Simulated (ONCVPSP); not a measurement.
hydrogen (H) ONCV: all-electron and pseudo phase curves

hydrogen, optimised norm-conserving Vanderbilt (ONCV), made with ONCVPSP 4.0.1 (PW91, scalar-relativistic). Core none, reference 1s1. Waves: 1s: rc 1.35 bohr, ncon 4, nbas 9, qcut 4.5 1/bohr, 2 projectors, debl 3.3 Ha; p scattering state at 0.02 Ha: rc 1.40 bohr, ncon 4, nbas 7, qcut 4.9 1/bohr, 2 projectors, debl 1.8 Ha. Local part: polynomial inside 0.90 bohr (lpopt 5, dvloc0 2 Ha). Core correction: none.

The phase is arctan(r·R′/R) of the radial function R(r), unwrapped; energies in Ha, scanned from -2 to 5 Ha. A pole is an energy at which the radial function vanishes at the test radius. The pseudo phase is shifted by a multiple of π to meet the all-electron one at the reference energy, and phase errors are pseudo minus all-electron; the curves can meet again beyond the range given. Levels narrower than the energy grid can be missing from the lists of poles.

```
channel  radius (bohr)  reference energy (Ha)  poles, all-electron  poles, pseudo  unbroken range about the reference energy with phases within 0.05 rad  phase error 1 Ha above the reference energy (rad)
      s           1.37                  -0.24                 1.00           1.00                                                        the whole range                                             +0.000
      p           1.42                   0.02                 3.98           3.98                                                        the whole range                                             -0.000
```

Phases in the p channel:

| E (Ha) | all-electron | pseudo |
| --- | --- | --- |
| -1.98 | 1.105 | 1.105 |
| -1.62 | 1.053 | 1.053 |
| -1.26 | 0.985 | 0.985 |
| -0.90 | 0.891 | 0.891 |
| -0.54 | 0.758 | 0.758 |
| -0.18 | 0.559 | 0.559 |
| 0.18 | 0.263 | 0.263 |
| 0.54 | -0.133 | -0.133 |
| 0.90 | -0.538 | -0.538 |
| 1.26 | -0.852 | -0.852 |
| 1.62 | -1.066 | -1.066 |
| 1.98 | -1.211 | -1.211 |
| 2.34 | -1.314 | -1.314 |
| 2.70 | -1.391 | -1.391 |
| 3.06 | -1.452 | -1.452 |
| 3.42 | -1.503 | -1.503 |
| 3.78 | -1.548 | -1.548 |
| 4.14 | -1.589 | -1.589 |
| 4.50 | -1.630 | -1.630 |
| 4.86 | -1.672 | -1.672 |

Time and hardware: the ONCVPSP run behind this needed 1.2 s of wall time on one thread (processor not recorded).
